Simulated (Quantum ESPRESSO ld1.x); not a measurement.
Successive ionisation energies (eV) of one element, from differences of total energies of ions in their ground configurations, starting at charge 22: 594.29, 623.27, 652.40, 730.10, 759.90, 979.19, 1036.2, 1094.3, 1153.6, 1214.0, 1275.4, 1337.9, 1401.5, 1466.1, 1531.8, 1598.5, 1666.2, 1734.9, 1804.6, 2131.8, 2197.2, 2263.0. All-electron calculation, non-relativistic Kohn-Sham, LDA (Slater exchange, VWN5 correlation), spin-unpolarised, spherical densities, point nucleus; relativity is left out, which matters for an element this heavy. Program: ld1.x of Quantum ESPRESSO 7.5. Which element is it?

Answer. Francium (Z = 87). The first species listed is Fr22+ in [Kr] 4d10 4f14 5s2 5p3, the last Fr43+ in [Kr] 4d8.

Time and hardware: 23 timed runs behind this needed 0.7 to 1.6 s of wall time each (median 1.3 s), on one thread (processor not recorded).
